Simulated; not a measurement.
`[NH2][Zn][CH2]F` + H₂ → `F[CH2][ZnH]` + NH₃ at 500 K and 1 bar (hydrogenolysis of a Zn–N bond).

Computed with an electronic-structure code on PBE0-D4/def2-TZVP structures; ΔE is electronic, products minus reactants. CBS: MP2 limit from def2 TZ/QZ plus the TZ coupled-cluster correction, frozen cores. This one scheme is used for every species. Scalar relativity is left out up to krypton. Each species was taken in one conformer, which may not be the lowest.

```json
{"species": "`[NH2][Zn][CH2]F`", "CCSD(T)/CBS energy (Eh)": "-1973.31959", "H − E (kJ/mol)": "180.6", "S (J/(mol·K))": "389.2"}
{"species": "H₂", "CCSD(T)/CBS energy (Eh)": "-1.17544", "H − E (kJ/mol)": "41.0", "S (J/(mol·K))": "145.5"}
{"species": "`F[CH2][ZnH]`", "CCSD(T)/CBS energy (Eh)": "-1917.98456", "H − E (kJ/mol)": "120.5", "S (J/(mol·K))": "325.5"}
{"species": "NH₃", "CCSD(T)/CBS energy (Eh)": "-56.50880", "H − E (kJ/mol)": "108.2", "S (J/(mol·K))": "211.8"}
```

H − E and S are ideal-gas, rigid-rotor, harmonic terms from PBE0-D4/def2-TZVP, for one conformer and one mirror image of each species. The MP2-based limit puts H₂ 0.8 mEh under its directly extrapolated value; such offsets cancel only in part. 1 Eh = 2625.50 kJ/mol, R = 8.31446 J/(mol·K).

Q: By hand: ΔE, ΔH, ΔS and ΔG.

A: ΔE = (-1917.98456) + (-56.50880) − (-1973.31959) − (-1.17544) = 0.00167 Eh = 4.4 kJ/mol. Δ(H − E) = 120.5 + 108.2 − 180.6 − 41.0 = 7.1, so ΔH = 11.5 kJ/mol. ΔS = 325.5 + 211.8 − 389.2 − 145.5 = 2.6 J/(mol·K). ΔG = 11.5 − 500 × (2.6)/1000 = 10.2 kJ/mol.

Q: By hand: the equilibrium constant, and the temperature at which ΔG would vanish if ΔH and ΔS stayed fixed.

A: log₁₀ K = −ΔG/(RT ln 10) = -1.1. ΔG = 0 at ΔH/ΔS = 4423 K, far beyond where these terms or the molecules hold.

The number of gas molecules stays the same, so ΔS is small and ΔH decides. A doubt of 5 kJ/mol in ΔE shifts log₁₀ K by 0.5 here. Other conformers and mirror images would add mixing entropy, several J/(mol·K) or more a flexible species. These are equilibria of isolated gas molecules and say nothing of rates. Largest T1 diagnostic: 0.015 (customary marks: 0.02 for closed shells, 0.045 for open ones).

Wall-clock times of runs on species here (2 to 8 atoms): PBE0-D4/def2-TZVP relaxation (4 runs), 0.15 s to 2.4 min each; PBE0-D4/def2-TZVP vibrational analysis (4 runs), 0.15 s to 2 min each. They ran on 2 threads of various AMD EPYC, Arm Neoverse and Intel Xeon processors (where recorded). Some hosts were shared with other jobs. The program was a development build.
